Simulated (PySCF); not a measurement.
Does the drawn structure hold up?

C8H11. Drawn bonds (atoms numbered from 1): C1–C2, C2–C3, C3=C4, C4–C5, C5=C6, C6–C7, C7–C8, C3–C8, C1–H9, C1–H10, C2–H11, C2–H12, C4–H13, C5–H14, C6–H15, C7–H16, C7–H17, C8–H18, C8–H19. Doublet state.

Geometry after optimisation with GFN2-xTB (Å):

```
atom  x, y, z in Å
C1     2.194    0.152    0.107
C2     1.488    0.880   -0.988
C3     0.685    0.136    0.067
C4    -0.060    0.921    1.048
C5    -1.412    0.712    1.246
C6    -2.136   -0.161    0.476
C7    -1.483   -0.908   -0.637
C8    -0.007   -1.157   -0.323
H9     2.708   -0.765   -0.138
H10    2.677    0.732    0.880
H11    1.476    1.959   -0.964
H12    1.512    0.465   -1.984
H13    0.466    1.684    1.601
H14   -1.916    1.278    2.019
H15   -3.198   -0.281    0.623
H16   -1.996   -1.856   -0.816
H17   -1.561   -0.317   -1.560
H18    0.062   -1.854    0.517
H19    0.492   -1.612   -1.181
```

Here a drawn bond counts as lost beyond 1.3 times the sum of covalent radii plus 0.1 Å; another pair counts as a new contact within 1.08 times that sum, or 1.2 times among H, C, N, O, F, S and Cl. Covalent radii used (Å): C 0.73, H 0.31.

Which drawn bonds no longer describe this geometry, and which new contacts appear?

No drawn bond is lost. New contacts: C1–C3 (1.51 Å; radii sum 1.46 Å). The tight-binding optimisation can itself be at fault, so a check at a higher level is due before the drawing is dismissed.

How long is each drawn bond in this geometry?

```json
{"drawn bond": "C1–C2", "length (Å)": "1.492", "over radii sum": "1.02"}
{"drawn bond": "C2–C3", "length (Å)": "1.521", "over radii sum": "1.04"}
{"drawn bond": "C3–C4", "length (Å)": "1.461", "over radii sum": "1.00"}
{"drawn bond": "C4–C5", "length (Å)": "1.382", "over radii sum": "0.95"}
{"drawn bond": "C5–C6", "length (Å)": "1.371", "over radii sum": "0.94"}
{"drawn bond": "C6–C7", "length (Å)": "1.491", "over radii sum": "1.02"}
{"drawn bond": "C7–C8", "length (Å)": "1.530", "over radii sum": "1.05"}
{"drawn bond": "C3–C8", "length (Å)": "1.517", "over radii sum": "1.04"}
{"drawn bond": "C1–H9", "length (Å)": "1.080", "over radii sum": "1.04"}
{"drawn bond": "C1–H10", "length (Å)": "1.080", "over radii sum": "1.04"}
{"drawn bond": "C2–H11", "length (Å)": "1.079", "over radii sum": "1.04"}
{"drawn bond": "C2–H12", "length (Å)": "1.079", "over radii sum": "1.04"}
{"drawn bond": "C4–H13", "length (Å)": "1.079", "over radii sum": "1.04"}
{"drawn bond": "C5–H14", "length (Å)": "1.082", "over radii sum": "1.04"}
{"drawn bond": "C6–H15", "length (Å)": "1.078", "over radii sum": "1.04"}
{"drawn bond": "C7–H16", "length (Å)": "1.093", "over radii sum": "1.05"}
{"drawn bond": "C7–H17", "length (Å)": "1.098", "over radii sum": "1.06"}
{"drawn bond": "C8–H18", "length (Å)": "1.094", "over radii sum": "1.05"}
{"drawn bond": "C8–H19", "length (Å)": "1.092", "over radii sum": "1.05"}
```

The numbers are calculated, not measured.

Timing: the calculation behind this (19 atoms in its input) took 71 s of wall time on one thread of AMD EPYC 7B13, with a peak memory of 0.97 GiB. The host was shared with other jobs.
